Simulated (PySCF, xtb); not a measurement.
Sn(H)2(Cl)(OMe) (CH5ClOSn), SMILES [Cl][SnH2][O]C. One conformer was computed; it need not be the lowest.

Harmonic wavenumbers (cm⁻¹) from GFN2-xTB run with xtb at its own minimum, in rising order: 62, 101, 133, 213, 317, 355, 381, 436, 519, 612, 1053, 1142, 1143, 1417, 1426, 1482, 1488, 1661, 2932, 2947, 2976.

Task: What does PySCF 2.14.0 with PBE-D3(BJ)/def2-SVP give at its own minimum? (Estimate from the structure and the level; the computed values follow.)

Result: 54, 118, 147, 217, 356, 420, 491, 542, 611, 636, 1076, 1129, 1146, 1412, 1414, 1427, 1846, 1904, 2892, 2962, 3015. Paired by order, the mean absolute difference is 61 cm⁻¹ and the zero-point energies are 32.6 and 34.0 kcal/mol.
